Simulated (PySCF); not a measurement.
Au(CO)(CN), C2AuNO (singlet state).
SMILES: `N#[C][Au]<-[C-]#[O+]`

Computed with PySCF 2.14.0, PBE0-D3(BJ)/def2-SVP geometry optimisation, gas phase, def2 core potentials past Kr.

Take the most abundant isotopes and a rigid rotor. 

What are the moment of inertia and the rotational constant?

I = 382.354 u·Å², B = 505379 MHz·u·Å²/I = 1322 MHz (0.0441 cm⁻¹, or 0.063 K as hB/k).

List the first levels of a rigid rotor in a Σ state.

E(J) = BJ(J+1): J = 1: 0.088, J = 2: 0.265, J = 3: 0.529, J = 4: 0.882, J = 5: 1.323, J = 6: 1.852 cm⁻¹.

Where do the first rotational lines fall?

The dipole is 6.58 D; J+1 ← J lies at 2B(J+1): 1 ← 0 at 2.64 GHz, 2 ← 1 at 5.29 GHz, 3 ← 2 at 7.93 GHz, 4 ← 3 at 10.57 GHz, 5 ← 4 at 13.22 GHz, 6 ← 5 at 15.86 GHz.

No frequency check. Constants of a rigid frame at the computed geometry: no zero-point averaging, no centrifugal distortion.

The run took 42 s on one thread of an Arm Neoverse V1, on a shared host. This is the geometry optimisation.
